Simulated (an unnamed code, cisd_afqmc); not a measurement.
Species: H3PO, charge 0, singlet. H3PO (SMILES OP).
wB97X-D3(BJ)/def2-SVP geometry:
```
P
O 1 1.6631
H 2 0.9644 1 114.02
H 1 1.4351 2 101.28 3 -47.07
H 1 1.4351 4 91.78 2 -101.88
```
Charge 0, spin multiplicity 1.

Total energies in cc-pV(T+d)Z, 14 correlated electrons, 6 frozen orbitals. UHF or UKS for unpaired electrons; spin-orbit terms are left out. Cores are frozen in correlated methods. No relativity. The Monte Carlo rows (phaseless AFQMC, CISD trial, step 0.005/hartree) carry one-sigma bars that omit the constraint's bias. Outlying blocks are dropped, and bars are widened where a walk drifts. Over all cases where full CI ran beside it in this data, AFQMC minus full CI had a median of +0.1 mEh and passed +0.4 mEh in a tenth of the cases.

```csv
method,program,energy (Eh),minus AFQMC/CISD (mEh)
HF,unnamed code,-417.39776,442.5 ± 0.3
MP2,unnamed code,-417.79974,40.5 ± 0.3
CCSD,unnamed code,-417.82401,16.2 ± 0.3
CCSD(T),unnamed code,-417.83929,0.9 ± 0.3
AFQMC/CISD,cisd_afqmc,-417.8402 ± 0.0003,0.0
```

The unnamed code is a first-principles code.
